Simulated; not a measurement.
The gradient vanishes at this geometry of [disulfane]+.

```xyz
4

S     -0.6562     0.4433     0.9133
S      1.1188     0.4563    -0.0370
H     -1.2923    -0.4577     0.1299
H      0.8298    -0.4420    -1.0063
```
Charge +1, spin multiplicity 2.

Q: Is this stationary point a minimum or a saddle point for frozen-core CCSD(T)/def2-TZVP, unrestricted as run? Give the evidence from the Hessian.

A: Minimum. Modes (cm⁻¹): 388, 583, 845, 934, 2633, 2652. Another start of this set ends 3.14 kcal/mol lower at this level (same bonds; that end against this one: another conformation, H–S–S–H torsions 180° against 0°; C2h). At this point <S²> of the reference = 0.78.
